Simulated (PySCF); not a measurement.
C4H9Cl2Sn (SMILES CCC[CH2][Sn]([Cl])[Cl]), doublet, at a GFN2-xTB geometry (such geometries of metal compounds can be far from the true shape) (the spin is typed, not shown lowest) (all electrons, no relativity); M06L/STO-3G in PySCF.

A correct input:

Input for PySCF:
```python
from pyscf import gto, scf, dft

mol = gto.M(
    atom='''
Sn    0.81022789    0.72105670    0.28106262
C     0.15719912   -1.48779757   -0.76240123
C    -0.58408643   -1.26538112   -2.03383495
C    -1.10781266   -2.59526695   -2.62359963
C    -2.21520923   -3.21874497   -1.78679294
H     1.09432883   -2.02572516   -0.86378185
H    -0.44152109   -1.84172039    0.06901036
H    -1.43877210   -0.60732449   -1.86604510
H     0.06972827   -0.80625581   -2.77927225
H    -1.48975664   -2.38203456   -3.62402429
H    -0.27672459   -3.29665598   -2.72238262
H    -3.02007898   -2.50508840   -1.62748533
H    -1.84433898   -3.54193412   -0.81791744
H    -2.62327716   -4.08686303   -2.29969426
Cl    0.76106071    0.18939230    2.61740253
Cl   -1.23409172    1.95436718    0.07190539
''',
    basis='sto-3g',
    spin=1,
    verbose=3,
)

mf = dft.UKS(mol)
mf.xc = 'm06l'
mf.kernel()
mf.analyze()
```

It converges to -7031.85427 Eh.

Edit:
```diff
     spin=1,
+    charge=1,
 )
```

What happens when this is run?

The charge was typed as 1. The run stops with an error: `RuntimeError: Electron number 116 and spin 1 are not consistent`.

Edit:
```diff
 mf.xc = 'm06l'
+mf.grids.level = 0
 mf.kernel()
```

What happens when this is run?

grids.level = 0 is too coarse. The run ends without an error, but with the wrong result: -7031.75560 Eh against -7031.85427 Eh for the correct input (61.92 kcal/mol). Sign: electrons on the grid 117.007 in place of 117.000. <S^2> hardly moves (0.7546 against 0.7551).

Edit:
```diff
 ''',
-    basis='sto-3g',
+    basis='6-311g**',
     spin=1,
```

What does the program do after this edit?

6-311G** has no functions for one of the elements. The run stops with an error: `pyscf.lib.exceptions.BasisNotFoundError: Basis set not found for Sn in 6-311g**`.

Edit:
```diff
 mf.xc = 'm06l'
+mf.disp = 'd3-bj'
 mf.kernel()
```

What does the program do after this edit?

The dispersion key is misspelt. The run stops with an error: `ValueError: Unknown dispersion version d3-bj.`.
